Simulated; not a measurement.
Reaction: BNH2 (SMILES B=N) + H+ → BNH3+ (SMILES B=[NH2+])
Each species at its own B3LYP-D3(BJ)/def2-TZVP minimum.

Property: proton affinity (enthalpy at 298 K, B3LYP-D3(BJ) rigid-rotor harmonic-oscillator terms), positive where energy is released, in kJ/mol. UHF or UKS for unpaired electrons; spin-orbit terms are left out. CBS(X,Y): correlation extrapolated as X^-3, Hartree-Fock from the larger set (Q,5: extrapolated as (X+1)exp(-9√X)). A bracket is a step between two methods taken in the basis named. The functionals are non-relativistic, so their misses hold any scalar relativity. Double hybrids freeze cores in their MP2 part. '+ core + X2C': CCSD(T) terms for core correlation (cc-pwCVTZ) and scalar relativity (cc-pVTZ-DK).

CCSD(T)/CBS(cc-pVQZ,cc-pV5Z) + [CCSDT(Q) - CCSD(T)]/cc-pVTZ + [CCSDTQ - CCSDT(Q)]/cc-pVDZ + core + X2C gives 765.2 kJ/mol.

Task: What does PBE/def2-TZVPD give here, and how do the other levels compare?

Result: PBE gives 760.9 kJ/mol, 4.3 kJ/mol below it. Differences of the others: r2SCAN/def2-TZVPD 7.5; B3LYP/def2-TZVPD 5.6; wB97M-V/def2-TZVPD -0.9; B2PLYP/def2-TZVPD -1.3; CCSD(T)/CBS(cc-pVQZ,cc-pV5Z) + core + X2C 0.5 kJ/mol. Nearer than PBE: wB97M-V/def2-TZVPD, B2PLYP/def2-TZVPD, CCSD(T)/CBS(cc-pVQZ,cc-pV5Z) + core + X2C.
